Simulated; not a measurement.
PBE exchange is replaced step by step with exact exchange (0 % is PBE, 25 % PBE0; no dispersion term), basis def2-SVP. System: (Cl2Ga-mu-NMe2)2 (C4H12Cl4Ga2N2). The state is a singlet with charge 0. Geometry: r2SCAN-D4/def2-SVP.

Geometry of the singlet:

```xyz
24

Ga   -0.316    0.959   -0.999
Cl   -1.892    2.406   -0.689
Cl    0.766    1.010   -2.870
N     0.934    0.896    0.565
C     2.362    0.971    0.189
C     0.627    1.892    1.614
Ga    0.311   -0.957    1.004
Cl    1.884   -2.408    0.704
Cl   -0.777   -0.998    2.871
N    -0.935   -0.896   -0.564
C    -2.364   -0.976   -0.194
C    -0.620   -1.889   -1.613
H     2.998    0.765    1.067
H     2.595    0.232   -0.589
H     2.603    1.974   -0.199
H     1.237    1.700    2.513
H     0.843    2.910    1.248
H    -0.433    1.842    1.896
H    -2.998   -0.771   -1.073
H    -2.602   -1.982    0.190
H    -2.602   -0.241    0.585
H     0.440   -1.834   -1.892
H    -0.832   -2.908   -1.249
H    -1.228   -1.699   -2.513
```

```csv
exact exchange (%),HOMO (eV),LUMO (eV),gap (eV)
5,-7.21,-1.18,6.04
10,-7.49,-0.99,6.51
15,-7.77,-0.80,6.98
25,-8.34,-0.42,7.92
35,-8.91,-0.03,8.88
50,-9.78,0.54,10.32
```

(1) Estimate the row for 0 %.

Answers

(1) 
```json
{"exact exchange (%)": "0", "HOMO (eV)": "-6.94", "LUMO (eV)": "-1.37", "gap (eV)": "5.57"}
```

Time and hardware: 7 timed runs behind this (inputs of 24 atoms) needed 6.5 to 16 s of wall time each (median 12 s), on one NVIDIA H100 GPU, with 2 threads of AMD EPYC 7R13. Launch command: `dft run in.yaml --threads 2 --pin off --events-out ev --progress --plain --max-ram 32768MiB --backend cuda --devices 0, --max-vram 18GiB`. The hosts and some GPUs were shared, and the program was a development build.
